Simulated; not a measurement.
Species: C2HS, SMILES `C#C[S+]` (charge 1, multiplicity 1). This is the closed-shell singlet, an excited state; the ground state of HCCS⁺ is a triplet.

Question: Give a relaxed geometry from B3LYP-D3(BJ)/def2-TZVP.

Answer: The relaxation ends at an essentially linear structure (the atoms follow the SMILES, hydrogens last).
Bond lengths (Å): C1–C2 1.255, C1–H4 1.075, C2–S3 1.562. Angles (°): C2–C1–H4 179.7, C1–C2–S3 179.9.
